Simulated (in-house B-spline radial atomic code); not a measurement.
Fr⁺. Computed with a B-spline radial atomic code. Model: non-relativistic spherical atom: semilocal Troullier-Martins pseudo-atom, one channel per l, against all electrons, high spin, G0W0 and RPA with empty states to l = 8, local potential for every l without a channel, a model core (radius 0 = none) keeps its share of the functional.

The core holds an angular momentum without a channel of its own, so the local potential lets valence electrons into it.

Without relativity these are model numbers for so heavy an element.

What the tables leave out is listed at the end.

The pseudopotential gives back the lowest level of each angular momentum of its own functional in the configuration it was made in; a second state of the same l is only approximately right. Exact exchange, RPA and GW see the smooth pseudo-orbitals and miss the exchange with the core, for which the functional's share stands in. The column with an uncorrelated core keeps all orbitals and exact exchange, and so separates missing core correlation from pseudisation. Only the three outermost levels and the lowest empty one were computed. RPA here is direct RPA, with no exchange kernel, and its energies carry an (l + 1/2)⁻⁴ tail. A hybrid on a potential with a model core restores only its own semilocal share of the core's exchange.

Command:
```bash
python run_psgw.py task.json out
```
Settings (lengths in bohr, energies in hartree):
```
Z                      87
electrons              86
configuration          [Xe] 4f14 5d10 6s2 6p6
generated_in           [Rn] 7s1
functional             pbe,pbe
core_shells            14
radius_factor          1.15
core_correction        True
```

Time taken, with all properties: 38 s on 1 thread of Arm Neoverse N1 (shared host).

Given: made with PBE; model core radius 1.611 bohr; local radius 2.467 bohr; mean-field start PBE.

Valence shells of the generating configuration: 6p, 7s.

Channel: s 3.4, p 2.302, d 3.4 (radii in bohr).

Computed: largest level miss in the spin-unpolarised generating configuration 0 eV; valence RPA correlation energy all-electron orbitals -0.22758 hartree; valence RPA correlation energy pseudo -0.32263 hartree; all-electron RPA polarisability, core included 18.989 bohr³.

```json
{"level": "6p", "occupied": "1", "mean-field all-electron (eV)": "-17.333", "mean-field pseudo minus all (eV)": "-0.007", "G0W0 all-electron (eV)": "-21.867", "G0W0 uncorrelated core minus all (eV)": "0.054", "G0W0 pseudo minus all (eV)": "0.876", "exchange self-energy all-electron (eV)": "-19.722", "exchange self-energy pseudo (eV)": "-13.094"}
{"level": "7s (empty)", "occupied": "0", "mean-field all-electron (eV)": "-5.1857", "mean-field pseudo minus all (eV)": "-0.119", "G0W0 all-electron (eV)": "-3.5241", "G0W0 uncorrelated core minus all (eV)": "0.124", "G0W0 pseudo minus all (eV)": "-0.331", "exchange self-energy all-electron (eV)": "-1.4426", "exchange self-energy pseudo (eV)": "-1.7654"}
```

(1) What is the pseudo-atom RPA polarisability?

Given: mean-field start PBE0.

Computed: valence RPA correlation energy all-electron orbitals -0.20834 hartree; valence RPA correlation energy pseudo -0.29991 hartree; pseudo-atom RPA polarisability 19.224 bohr³.

```json
{"level": "6p", "occupied": "1", "mean-field all-electron (eV)": "-18.682", "mean-field pseudo minus all (eV)": "0.65", "G0W0 all-electron (eV)": "-22.03", "G0W0 uncorrelated core minus all (eV)": "0.078", "G0W0 pseudo minus all (eV)": "1.195", "exchange self-energy all-electron (eV)": "-19.696", "exchange self-energy pseudo (eV)": "-12.926"}
{"level": "7s (empty)", "occupied": "0", "mean-field all-electron (eV)": "-4.6163", "mean-field pseudo minus all (eV)": "-0.073", "G0W0 all-electron (eV)": "-3.5542", "G0W0 uncorrelated core minus all (eV)": "0.107", "G0W0 pseudo minus all (eV)": "-0.219", "exchange self-energy all-electron (eV)": "-1.2347", "exchange self-energy pseudo (eV)": "-0.83193"}
```

(2) What is the all-electron RPA polarisability, core included?

Results:

(1) 19.577 bohr³.

(2) 17.185 bohr³.

Among the listed levels the largest G0W0 shift of the pseudo-atom is +1.20 eV, for 6p on the PBE0 start, while leaving the core uncorrelated moves that level by +0.08 eV. So pseudisation and the lost core exchange, not the missing core correlation, make the error. Not in the tables (levels of low weight, unsolved or above zero; the highest and the empty levels are kept at any weight): no Hartree-Fock pseudo-atom is run with a model core.
